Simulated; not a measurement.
System: PNH (charge +1, singlet). 
Geometry from a B3LYP-D3(BJ)/def2-TZVP optimisation:
```xyz
3

N      0.0000     0.0000    -0.9047
P      0.0000     0.0000     0.5502
H      0.0000     0.0000    -1.9194
```
Charge +1, spin multiplicity 1.

Property: vertical triplet-singlet gap (E(triplet) - E(singlet); each state is the SCF solution reached for its spin; for the singlet the Hartree-Fock reference is unstable and T1 is 0.019), in kcal/mol. Correlated levels leave the core frozen; radicals and triplets are spin-unrestricted; no spin-orbit term is included. Non-relativistic. Basis-set limits of correlation are two-point, X^-3; Hartree-Fock from the larger set. The bracket is a focal-point correction in the basis named.

```tsv
level	program	vertical triplet-singlet gap (kcal/mol)	minus last row
HF/aug-cc-pV(T+d)Z	unnamed code	71.9	-40.8
HF/aug-cc-pV(Q+d)Z	unnamed code	71.7	-41.0
PBE0/def2-TZVPD	unnamed code	103.4	-9.3
wB97X-V/def2-TZVPD	unnamed code	107.6	-5.1
RI-MP2/aug-cc-pV(Q+d)Z	unnamed code	122.3	9.6
SCS-MP2/def2-QZVPPD	unnamed code	119.8	7.1
CCSD/def2-TZVPPD	unnamed code	107.0	-5.7
CCSD(T)/aug-cc-pV(T+d)Z	unnamed code	111.7	-1.0
RI-MP2/CBS(def2-TZVPPD,def2-QZVPPD)+[CCSD(T)-MP2]/def2-TZVPPD	unnamed code	112.9	0.2
CCSD(T)/CBS(aug-cc-pV(T+d)Z,aug-cc-pV(Q+d)Z)	unnamed code	112.7	0.0
```
